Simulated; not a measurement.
H$_{3}$AlCl$_{3}$N, charge -1, doublet, at the geometry of the source list (a state made from the parent by changing its charge; the spin is typed, not shown lowest) (a gas-phase anion, which may not be bound at this level); the program with REVPBE/6-31G*.

Here is a job for the program.
Input:
```yaml
crystal:
  periodic: [false, false, false]
  atoms:
    - {symbol: Al, position_ang: [-0.04960000, 0.74120000, 0.80280000]}
    - {symbol: Cl, position_ang: [1.94840000, 1.19290000, 0.93450000]}
    - {symbol: Cl, position_ang: [-0.86010000, -0.44240000, 2.27100000]}
    - {symbol: Cl, position_ang: [-1.27960000, 2.10790000, -0.10970000]}
    - {symbol: N, position_ang: [0.04790000, -0.71630000, -0.77580000]}
    - {symbol: H, position_ang: [-0.64000000, -0.51370000, -1.49750000]}
    - {symbol: H, position_ang: [-0.13590000, -1.65040000, -0.41690000]}
    - {symbol: H, position_ang: [0.96880000, -0.71920000, -1.20840000]}
basis:
  gaussian:
    orbitals: 6-31G*
hamiltonian:
  xc: revpbe
total_charge: -1
magnetization: {spin_polarized: true, initial_magnetization: 1}
accuracy: high
```

Output, abridged:

```
Functional definition: revPBE
2028 factors; integrals over basis functions are off by at most 1.4e-8 eV
mean field evaluation 1: about -45695.5287 eV, gradient 2.6e1 eV
mean field evaluation 2: about -45689.7944 eV, gradient 4.3e1 eV
mean field evaluation 4: about -45698.1455 eV, gradient 1.1e0 eV
mean field evaluation 8: about -45698.1472 eV, gradient 4.0e-2 eV
mean field evaluation 16: about -45698.1472 eV, gradient 5.9e-5 eV
mean field evaluation 32: about -45697.9330 eV, gradient 1.1e0 eV
mean field -45698.14716786 eV, -1679.3759331021 hartree, gradient 8.5e-8 eV, S^2 0.751363; 3 other end points of the search recorded, 0 dependent functions left out
reference -45698.14717299 eV, -1679.3759332906 hartree; 38, 37 occupied and 59, 60 virtual orbitals, 2028 factors
Total energy: -45698.14717299 eV, -1679.3759332906 hartree
```
